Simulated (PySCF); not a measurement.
PySCF input file for O2S2, SMILES O=[S][S]=O (connectivity only; charge and spin as stated), neutral, multiplicity 1, r2SCAN/def2-TZVPD. Geometry optimised at PBE0-D3(BJ)/def2-SVP. One conformer was computed; it need not be the lowest.

```python
import numpy as np
from pyscf import gto, scf, dft, lo
from pyscf.data import radii
from pyscf.prop.polarizability import rks as pol

mol = gto.M(
    atom='''
    O     0.00000000   -1.55535716   -0.92208481
    S     0.00000000   -1.01317155    0.46104241
    S     0.00000000    1.01317156    0.46104240
    O     0.00000000    1.55535715   -0.92208481
    ''',
    basis='def2-TZVPD',
    charge=0,
    spin=0,
    symmetry=True,
    max_memory=1600,
    verbose=4,
)
mf = dft.RKS(mol, xc='r2scan').density_fit(auxbasis='def2-universal-jkfit')
mf.grids.level = 4
mf.conv_tol = 1e-10
mf.max_cycle = 100
mf.kernel()
mf.analyze()

# [left out here: the lines that compute and print the populations, bond orders and multipoles]
```

Program output:

```
PySCF version 2.14.0

[INPUT] verbose = 4
[INPUT] num. atoms = 4
[INPUT] num. electrons = 48
[INPUT] charge = 0
[INPUT] spin (= nelec alpha-beta = 2S) = 0
[INPUT] symmetry True subgroup None
[INPUT] Mole.unit = angstrom
[INPUT] Symbol           X                Y                Z      unit          X                Y                Z       unit  Magmom
[INPUT]  1 O      0.000000000000  -1.555357160000  -0.922084810000 AA    0.000000000000  -2.939199058281  -1.742487754522 Bohr   0.0
[INPUT]  2 S      0.000000000000  -1.013171550000   0.461042410000 AA    0.000000000000  -1.914616746701   0.871243886709 Bohr   0.0
[INPUT]  3 S      0.000000000000   1.013171560000   0.461042400000 AA    0.000000000000   1.914616765598   0.871243867812 Bohr   0.0
[INPUT]  4 O      0.000000000000   1.555357150000  -0.922084810000 AA    0.000000000000   2.939199039384  -1.742487754522 Bohr   0.0

nuclear repulsion = 215.367036481234
point group symmetry = C2v
symmetry origin: [0.00000000e+00 3.14954351e-09 3.70074342e-17]
symmetry axis x: [-1. -0. -0.]
symmetry axis y: [ 0.00000000e+00  1.00000000e+00 -2.84930284e-10]
symmetry axis z: [0.00000000e+00 2.84930284e-10 1.00000000e+00]
num. orbitals of irrep A1 = 58
num. orbitals of irrep A2 = 28
num. orbitals of irrep B1 = 28
num. orbitals of irrep B2 = 58
number of shells = 60
number of NR pGTOs = 254
number of NR cGTOs = 172
basis = def2-TZVPD
ecp = {}


******** <class 'pyscf.df.df_jk.DFSymAdaptedRKS'> ********
method = DFSymAdaptedRKS
initial guess = minao
damping factor = 0
level_shift factor = 0
DIIS = <class 'pyscf.scf.diis.CDIIS'>
diis_start_cycle = 1
diis_space = 8
diis_damp = 0
SCF conv_tol = 1e-10
SCF conv_tol_grad = None
SCF max_cycles = 100
direct_scf = False
XC library pyscf.dft.libxc version 7.1.2
    S. Lehtola, C. Steigemann, M. J. T. Oliveira, and M. A. L. Marques,  SoftwareX 7, 1–5 (2018)
XC functionals = r2scan
    J. W. Furness, A. D. Kaplan, J. Ning, J. P. Perdew, and J. Sun,  J. Phys. Chem. Lett. 11, 8208–8215 (2020)
[...]
MO #94 (A1 #34), energy= 1.4688009419894 occ= 0
MO #95 (A1 #35), energy= 1.50941568009931 occ= 0
MO #96 (A2 #14), energy= 1.51505056572726 occ= 0
MO #97 (B1 #16), energy= 1.53887730960374 occ= 0
MO #98 (A1 #36), energy= 1.54718716227193 occ= 0
MO #99 (B2 #33), energy= 1.54990789487735 occ= 0
MO #100 (B1 #17), energy= 1.57239932217645 occ= 0
MO #101 (A2 #15), energy= 1.57844312209623 occ= 0
MO #102 (B2 #34), energy= 1.61193368718853 occ= 0
MO #103 (A2 #16), energy= 1.64044981806394 occ= 0
MO #104 (B2 #35), energy= 1.66788208669266 occ= 0
MO #105 (B1 #18), energy= 1.72419536380801 occ= 0
MO #106 (A1 #37), energy= 1.7452102235246 occ= 0
MO #107 (A2 #17), energy= 1.76854246392006 occ= 0
MO #108 (B2 #36), energy= 1.77862437520907 occ= 0
MO #109 (B1 #19), energy= 1.80918830745127 occ= 0
MO #110 (B2 #37), energy= 1.81314424170968 occ= 0
MO #111 (B1 #20), energy= 1.84151811420571 occ= 0
MO #112 (A1 #38), energy= 1.84701570846214 occ= 0
MO #113 (A1 #39), energy= 1.8889648685326 occ= 0
MO #114 (A2 #18), energy= 1.91617695973521 occ= 0
MO #115 (B2 #38), energy= 1.93672508610931 occ= 0
MO #116 (A1 #40), energy= 1.99659759477706 occ= 0
MO #117 (A2 #19), energy= 2.029502603573 occ= 0
MO #118 (B2 #39), energy= 2.06459374198712 occ= 0
MO #119 (A1 #41), energy= 2.18194155397303 occ= 0
MO #120 (A1 #42), energy= 2.26008770942188 occ= 0
MO #121 (B1 #21), energy= 2.32606360019295 occ= 0
MO #122 (A1 #43), energy= 2.34548508189593 occ= 0
MO #123 (B2 #40), energy= 2.35525288008989 occ= 0
MO #124 (A2 #20), energy= 2.37793655798541 occ= 0
MO #125 (A2 #21), energy= 2.42032928705485 occ= 0
MO #126 (B2 #41), energy= 2.51269875288941 occ= 0
MO #127 (B2 #42), energy= 2.56875169009717 occ= 0
MO #128 (A1 #44), energy= 2.66099517921437 occ= 0
MO #129 (B2 #43), energy= 2.72803764083764 occ= 0
MO #130 (B1 #22), energy= 2.8692382024327 occ= 0
MO #131 (A1 #45), energy= 2.91378192062647 occ= 0
MO #132 (A2 #22), energy= 2.96761198562542 occ= 0
MO #133 (A1 #46), energy= 3.1145284278538 occ= 0
MO #134 (B2 #44), energy= 3.15158920231871 occ= 0
MO #135 (B2 #45), energy= 3.25344054482406 occ= 0
MO #136 (B2 #46), energy= 3.28039650787258 occ= 0
MO #137 (A1 #47), energy= 3.66336609852264 occ= 0
MO #138 (B2 #47), energy= 3.88909001261716 occ= 0
MO #139 (B1 #23), energy= 5.19029997920831 occ= 0
MO #140 (A1 #48), energy= 5.19169727653253 occ= 0
MO #141 (A2 #23), energy= 5.19516353093079 occ= 0
MO #142 (B2 #48), energy= 5.20066751095791 occ= 0
MO #143 (B1 #24), energy= 5.25309695240009 occ= 0
MO #144 (A1 #49), energy= 5.25876716671737 occ= 0
MO #145 (A2 #24), energy= 5.2917098679784 occ= 0
MO #146 (B2 #49), energy= 5.32225199723696 occ= 0
MO #147 (A1 #50), energy= 5.48721485393829 occ= 0
MO #148 (B1 #25), energy= 5.49688635039131 occ= 0
MO #149 (A2 #25), energy= 5.51607776062823 occ= 0
MO #150 (A1 #51), energy= 5.56378051081234 occ= 0
MO #151 (B2 #50), energy= 5.57243377395482 occ= 0
MO #152 (B2 #51), energy= 5.59064731716002 occ= 0
MO #153 (B1 #26), energy= 6.43071873500298 occ= 0
MO #154 (A2 #26), energy= 6.47179082910655 occ= 0
MO #155 (A1 #52), energy= 6.47337485145954 occ= 0
MO #156 (B2 #52), energy= 6.486529817914 occ= 0
MO #157 (B1 #27), energy= 6.68419043317813 occ= 0
MO #158 (A1 #53), energy= 6.68706763854472 occ= 0
MO #159 (A2 #27), energy= 6.71108860659693 occ= 0
MO #160 (B2 #53), energy= 6.78130635541033 occ= 0
MO #161 (A1 #54), energy= 7.02110904330186 occ= 0
MO #162 (B2 #54), energy= 7.07965639239755 occ= 0
MO #163 (B1 #28), energy= 8.81002780867136 occ= 0
MO #164 (A2 #28), energy= 8.92546140446484 occ= 0
MO #165 (A1 #55), energy= 9.0310721480485 occ= 0
MO #166 (B2 #55), energy= 9.27722165382317 occ= 0
MO #167 (A1 #56), energy= 9.53184082310155 occ= 0
MO #168 (B2 #56), energy= 9.61301394503264 occ= 0
MO #169 (A1 #57), energy= 19.8435462728884 occ= 0
MO #170 (B2 #57), energy= 20.1015858635404 occ= 0
MO #171 (A1 #58), energy= 43.5879473322883 occ= 0
MO #172 (B2 #58), energy= 43.7624175683282 occ= 0
 ** Mulliken pop on meta-lowdin orthogonal AOs  **
 ** Mulliken pop  **
pop of  0 O 1s            1.99995
pop of  0 O 2s            1.82066
pop of  0 O 3s            0.00825
pop of  0 O 4s            0.00197
pop of  0 O 5s            0.00077
pop of  0 O 6s            0.00049
pop of  0 O 2px           1.58905
pop of  0 O 2py           1.71551
pop of  0 O 2pz           1.45656
pop of  0 O 3px           0.00584
pop of  0 O 3py           0.00884
pop of  0 O 3pz           0.00152
pop of  0 O 4px           0.00146
pop of  0 O 4py           0.00149
pop of  0 O 4pz           0.00105
pop of  0 O 5px           0.00062
pop of  0 O 5py           0.00068
pop of  0 O 5pz           0.00154
pop of  0 O 3dxy          0.00085
pop of  0 O 3dyz          0.00804
pop of  0 O 3dz^2         0.00972
pop of  0 O 3dxz          0.00593
pop of  0 O 3dx2-y2       0.00099
pop of  0 O 4dxy          0.00010
pop of  0 O 4dyz          0.00134
pop of  0 O 4dz^2         0.00179
pop of  0 O 4dxz          0.00089
pop of  0 O 4dx2-y2       0.00034
pop of  0 O 5dxy          0.00009
pop of  0 O 5dyz          0.00031
pop of  0 O 5dz^2         0.00070
pop of  0 O 5dxz          0.00034
pop of  0 O 5dx2-y2       0.00046
pop of  0 O 4f-3          0.00001
pop of  0 O 4f-2          0.00014
pop of  0 O 4f-1          0.00058
pop of  0 O 4f+0          0.00063
pop of  0 O 4f+1          0.00036
pop of  0 O 4f+2          0.00015
pop of  0 O 4f+3          0.00001
pop of  1 S 1s            1.99999
pop of  1 S 2s            1.99978
pop of  1 S 3s            1.70074
pop of  1 S 4s            0.01466
pop of  1 S 5s            0.00159
pop of  1 S 6s            0.00065
pop of  1 S 2px           1.99988
pop of  1 S 2py           1.99988
pop of  1 S 2pz           1.99989
pop of  1 S 3px           1.33073
pop of  1 S 3py           1.08824
pop of  1 S 3pz           1.04846
pop of  1 S 4px           0.00657
pop of  1 S 4py           0.01342
pop of  1 S 4pz           0.01067
pop of  1 S 5px           0.00060
pop of  1 S 5py           0.00209
pop of  1 S 5pz           0.00278
pop of  1 S 6px           0.00008
pop of  1 S 6py           0.00063
pop of  1 S 6pz           0.00009
pop of  1 S 7px           0.00002
pop of  1 S 7py           0.00038
pop of  1 S 7pz           0.00002
pop of  1 S 3dxy          0.02377
pop of  1 S 3dyz          0.02127
pop of  1 S 3dz^2         0.02082
pop of  1 S 3dxz          0.02793
pop of  1 S 3dx2-y2       0.01937
pop of  1 S 4dxy          0.00122
pop of  1 S 4dyz          0.00258
pop of  1 S 4dz^2         0.00116
pop of  1 S 4dxz          0.00088
pop of  1 S 4dx2-y2       0.00089
pop of  1 S 5dxy          0.00047
pop of  1 S 5dyz          0.00085
pop of  1 S 5dz^2         0.00079
pop of  1 S 5dxz          0.00065
pop of  1 S 5dx2-y2       0.00047
pop of  1 S 4f-3          0.00095
pop of  1 S 4f-2          0.00024
pop of  1 S 4f-1          0.00146
pop of  1 S 4f+0          0.00051
pop of  1 S 4f+1          0.00044
pop of  1 S 4f+2          0.00058
pop of  1 S 4f+3          0.00083
pop of  2 S 1s            1.99999
pop of  2 S 2s            1.99978
pop of  2 S 3s            1.70074
pop of  2 S 4s            0.01466
pop of  2 S 5s            0.00159
pop of  2 S 6s            0.00065
pop of  2 S 2px           1.99988
pop of  2 S 2py           1.99988
pop of  2 S 2pz           1.99989
pop of  2 S 3px           1.33073
pop of  2 S 3py           1.08824
pop of  2 S 3pz           1.04846
pop of  2 S 4px           0.00657
pop of  2 S 4py           0.01342
pop of  2 S 4pz           0.01067
pop of  2 S 5px           0.00060
pop of  2 S 5py           0.00209
pop of  2 S 5pz           0.00278
pop of  2 S 6px           0.00008
pop of  2 S 6py           0.00063
pop of  2 S 6pz           0.00009
pop of  2 S 7px           0.00002
pop of  2 S 7py           0.00038
pop of  2 S 7pz           0.00002
pop of  2 S 3dxy          0.02377
pop of  2 S 3dyz          0.02127
pop of  2 S 3dz^2         0.02082
pop of  2 S 3dxz          0.02793
pop of  2 S 3dx2-y2       0.01937
pop of  2 S 4dxy          0.00122
pop of  2 S 4dyz          0.00258
pop of  2 S 4dz^2         0.00116
pop of  2 S 4dxz          0.00088
pop of  2 S 4dx2-y2       0.00089
pop of  2 S 5dxy          0.00047
pop of  2 S 5dyz          0.00085
pop of  2 S 5dz^2         0.00079
pop of  2 S 5dxz          0.00065
pop of  2 S 5dx2-y2       0.00047
pop of  2 S 4f-3          0.00095
pop of  2 S 4f-2          0.00024
pop of  2 S 4f-1          0.00146
pop of  2 S 4f+0          0.00051
pop of  2 S 4f+1          0.00044
pop of  2 S 4f+2          0.00058
pop of  2 S 4f+3          0.00083
pop of  3 O 1s            1.99995
pop of  3 O 2s            1.82066
pop of  3 O 3s            0.00825
pop of  3 O 4s            0.00197
pop of  3 O 5s            0.00077
pop of  3 O 6s            0.00049
pop of  3 O 2px           1.58905
pop of  3 O 2py           1.71551
pop of  3 O 2pz           1.45656
pop of  3 O 3px           0.00584
pop of  3 O 3py           0.00884
pop of  3 O 3pz           0.00152
pop of  3 O 4px           0.00146
pop of  3 O 4py           0.00149
pop of  3 O 4pz           0.00105
pop of  3 O 5px           0.00062
pop of  3 O 5py           0.00068
pop of  3 O 5pz           0.00154
pop of  3 O 3dxy          0.00085
pop of  3 O 3dyz          0.00804
pop of  3 O 3dz^2         0.00972
pop of  3 O 3dxz          0.00593
pop of  3 O 3dx2-y2       0.00099
pop of  3 O 4dxy          0.00010
pop of  3 O 4dyz          0.00134
pop of  3 O 4dz^2         0.00179
pop of  3 O 4dxz          0.00089
pop of  3 O 4dx2-y2       0.00034
pop of  3 O 5dxy          0.00009
pop of  3 O 5dyz          0.00031
pop of  3 O 5dz^2         0.00070
pop of  3 O 5dxz          0.00034
pop of  3 O 5dx2-y2       0.00046
pop of  3 O 4f-3          0.00001
pop of  3 O 4f-2          0.00014
pop of  3 O 4f-1          0.00058
pop of  3 O 4f+0          0.00063
pop of  3 O 4f+1          0.00036
pop of  3 O 4f+2          0.00015
pop of  3 O 4f+3          0.00001
 [note: PySCF takes these on meta-Lowdin orbitals]
 ** Mulliken atomic charges  **
charge of    0O =     -0.65002
charge of    1S =      0.65002
charge of    2S =      0.65002
charge of    3O =     -0.65002
Dipole moment(X, Y, Z, Debye):  0.00000, -0.00000,  3.10081
Mulliken charges [-0.3803  0.3803  0.3803 -0.3803] spin [0. 0. 0. 0.]
lowdin charges [-0.589  0.589  0.589 -0.589] spin [0. 0. 0. 0.]
meta_lowdin charges [-0.65  0.65  0.65 -0.65] spin [0. 0. 0. 0.]
IAO charges [-0.7308  0.7308  0.7308 -0.7308] spin [0. 0. 0. 0.]
bond order O1-S2: Mayer 1.608, Wiberg (Lowdin) 3.067
bond order O1-S3: Mayer 0.254, Wiberg (Lowdin) 0.580
bond order S2-S3: Mayer 1.291, Wiberg (Lowdin) 2.003
bond order O1-O4: Mayer 0.123, Wiberg (Lowdin) 0.193
bond order S2-O4: Mayer 0.254, Wiberg (Lowdin) 0.580
bond order S3-O4: Mayer 1.608, Wiberg (Lowdin) 3.067
dipole / D [ 0.     -0.      3.1008] traceless quadrupole (Buckingham) / D A [[ 3.1402  0.      0.    ]
 [ 0.     -1.3829 -0.    ]
 [ 0.     -0.     -1.7573]]
ESP charges [-0.2383  0.2383  0.2383 -0.2383]
Isotropic polarizability 51.9847892795
Polarizability anisotropy 37.0661635935
```

The run converged.

Cost: around 80 core-seconds (rough).
